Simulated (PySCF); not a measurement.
An unknown is described by computed data only.

Elements present: Br, C, H and P. Monoisotopic mass: 213.9547 u.

* 13C NMR: chemical shifts (computed TMS as zero) by class: 167.1 (1 C), 162.5 (1 C), 153.6 (1 C), 151.1 (1 C), 140.9 (1 C), 22.1 (1 C), 9.4 (2 C) ppm [GIAO PBE0/pcSseg-1]
* UV, first state: lowest singlet excitation: 4.64 eV (267 nm, f = 0.005) [TDDFT CAM-B3LYP/def2-SVPD]
* Triplet: lowest triplet excitation (Tamm–Dancoff): 3.11 eV [TDA CAM-B3LYP/def2-SVPD]
* Dipole: 1.99 D [CAM-B3LYP/def2-SVPD]
* NMR, other nuclei: isotropic shieldings of nuclei other than C and H, by class: 94 (1 P), 1959 (1 Br) ppm [GIAO PBE0/pcSseg-1]
* Rotational structure: rotational constants A, B, C: 0.994, 0.717, 0.429 GHz [PBE0-D3(BJ)/def2-SVP]

The electronic properties come from PySCF, for the isolated species, density fitting. Levels stand in brackets. NMR shifts are as computed; neighbouring signals can stand in another order in a measured spectrum. The structure is a single PBE0-D3(BJ)/def2-SVP conformer in the gas phase; no vibrational or solvent corrections. Relativistic effects, spin–orbit coupling among them, are left out although an element past zinc is present. NMR classes are plain means over equivalent atoms (diastereotopic ones count apart unless rotation or inversion swaps them), as if these changed places fast.

Q: Which formula fits the mass and the elements?

A: C8H8BrP (calculated 213.9547). No other formula that holds each of these elements comes within 0.0003 u with a fitting electron parity and a possible valence count.

Q: Give a SMILES that accounts for the data.

A: Numbering: `[Br:1][c:2]1[cH:3][p:4][cH:5][cH:6][c:7]1[CH:8]1[CH2:9][CH2:10]1`. 8 carbons fall into 7 classes; from least to most shielded: aromatic CH carbon [C3] (167.1 ppm), aromatic CH carbon [C5] (162.5 ppm), aromatic C–Br carbon [C2] (153.6 ppm), substituted aromatic carbon [C7] (151.1 ppm), aromatic CH carbon [C6] (140.9 ppm), benzylic-type carbon [C8] (22.1 ppm), three-membered-ring carbon [C9/C10] (9.4 ppm, 2 C, up to 5.6 ppm apart in this geometry). The other shieldings belong to: 94 ppm, phosphorus bonded to 2 C [P4]; 1959 ppm, aryl bromine [Br1]. The optimised geometry has point group C1 and is an asymmetric top. Structure: `BrC1=C(C2CC2)C=CP=C1`. The assignments are read from this structure; whether some other isomer fits the data as well wasn't checked. NMR values of atoms bound to Br lack the spin–orbit term that these neighbours bring.

The values belong to the conformer `[Br:1][c:2]1[cH:3][p:4][cH:5][cH:6][c:7]1[CH:8]1[CH2:9][CH2:10]1`: C6–C7–C8–C9 -98°.

Wall time of the runs with 18 atoms in the input: PBE0/pcSseg-1 NMR shielding, 63 s; PBE0-D3(BJ)/def2-SVP geometry optimisation, 2.9 min; TDDFT CAM-B3LYP/def2-SVPD, 13 min. They ran on one thread of Arm Neoverse V1. Each time covers all that its run computed. The hosts were shared with other jobs, which can slow a run.
